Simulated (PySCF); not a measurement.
Isomers of C7H10O, one GFN2-xTB conformer each. Single-point energies are computed at PBE0/pcSseg-1 (PySCF, gas phase, no added dispersion term), electronic only.

Problem. Rank them by PBE0/pcSseg-1 energy, lowest first (kcal/mol).
A. `[O:1]=[CH:2][C@@H:3]1[CH2:4][C@@H:5]2[CH2:6][C@@H:7]2[CH2:8]1` with O1–C2–C3–C4 -29°, C2–C3–C4–C5 -98°, C3–C4–C5–C6 49°, C4–C5–C6–C7 -97°, C5–C6–C7–C8 97°
B. `[O:1]=[CH:2][C@H:3]1[C@@H:4]2[CH2:5][CH2:6][C@H:7]1[CH2:8]2` with O1–C2–C3–C4 127°
C. `[CH2:1]=[CH:2][C@H:3]1[CH:4]=[CH:5][O:6][CH2:7][CH2:8]1` with C1–C2–C3–C4 121°, C2–C3–C4–C5 137°, C4–C5–O6–C7 10°, C5–O6–C7–C8 -42°, O6–C7–C8–C3 62°
D. `[CH2:1]=[C:2]([CH3:3])[C@@H:4]1[CH:5]=[CH:6][CH2:7][O:8]1` with C1–C2–C4–C5 -110°

Solution. A (0.0), B (7.1), C (11.3), D (15.1).

As drawn, the lowest has a three-membered ring and a C=O bond, which the highest lacks; the highest has a C=C bond outside aromatic rings, which the lowest lacks. GFN2-xTB itself gives, in the same order: 0.0, 2.9, 9.7, 15.2. Both levels put the same isomer lowest; measured from each level's own lowest isomer, the values differ by up to 4.2 kcal/mol (O=C[C@H]1[C@@H]2CC[C@H]1C2: 2.9 against 7.1).

Problem. Which frontier levels, dipoles and rotational constants go with these structures?

Solution. 
```json
{"SMILES": "O=C[C@@H]1C[C@@H]2C[C@@H]2C1", "HOMO (eV, PBE0/pcSseg-1)": "-7.38", "LUMO (eV)": "-0.67", "dipole (D)": "2.80", "A, B, C (MHz)": "3586, 1802, 1681"}
{"SMILES": "O=C[C@H]1[C@@H]2CC[C@H]1C2", "HOMO (eV, PBE0/pcSseg-1)": "-7.21", "LUMO (eV)": "-0.59", "dipole (D)": "3.31", "A, B, C (MHz)": "4585, 1483, 1464"}
{"SMILES": "C=C[C@H]1C=COCC1", "HOMO (eV, PBE0/pcSseg-1)": "-6.43", "LUMO (eV)": "0.26", "dipole (D)": "1.02", "A, B, C (MHz)": "4898, 1380, 1153"}
{"SMILES": "C=C(C)[C@@H]1C=CCO1", "HOMO (eV, PBE0/pcSseg-1)": "-6.90", "LUMO (eV)": "-0.06", "dipole (D)": "1.78", "A, B, C (MHz)": "4054, 1558, 1488"}
```

Problem. As an exercise, what shares would exp(−E/RT) give at 1000 K from these electronic energies alone (no entropy, no degeneracies)?

Solution. RT = 1.987 kcal/mol: O=C[C@@H]1C[C@@H]2C[C@@H]2C1 96.9 %, O=C[C@H]1[C@@H]2CC[C@H]1C2 2.7 %, C=C[C@H]1C=COCC1 0.3 %, C=C(C)[C@@H]1C=CCO1 under 0.1 %.

Timing: 4 timed runs behind this (PBE0/pcSseg-1 NMR shielding; inputs of 18 atoms) needed 15 to 54 s of wall time each, on one thread of various AMD EPYC and Arm Neoverse processors. The hosts were shared with other jobs, which can slow a run.
